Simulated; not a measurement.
Al2(mu-OMe)2(H)4 (C2H10Al2O2), SMILES C[O][AlH2].C[O][AlH2] (of the two monomers; the molecule is their bridged dimer), neutral, multiplicity 1.

Geometry optimised at PBE-D3(BJ)/def2-SVP. The isomer is the one that the SMILES or the coordinates give; other isomers of the formula were not compared.

Two levels are set side by side: PBE/def2-SVPD and CAM-B3LYP/def2-SVPD. Energy differences of separate SCF runs at the same geometry; the states with an electron removed or added have multiplicity 2 and 2. Differences are taken from unrounded values.

```json
[
 {"quantity": "vertical ionisation energy (eV)", "PBE": "8.85"},
 {"quantity": "vertical singlet–triplet gap (eV)", "PBE": "5.03"}
]
```

Question: These are the PBE values. What does CAM-B3LYP give? (Estimate from the structure and the level; the computed values follow.)

Answer: 
```csv
quantity,CAM-B3LYP,PBE minus CAM-B3LYP
vertical ionisation energy (eV),9.86,-1.01
vertical singlet–triplet gap (eV),6.28,-1.25
```
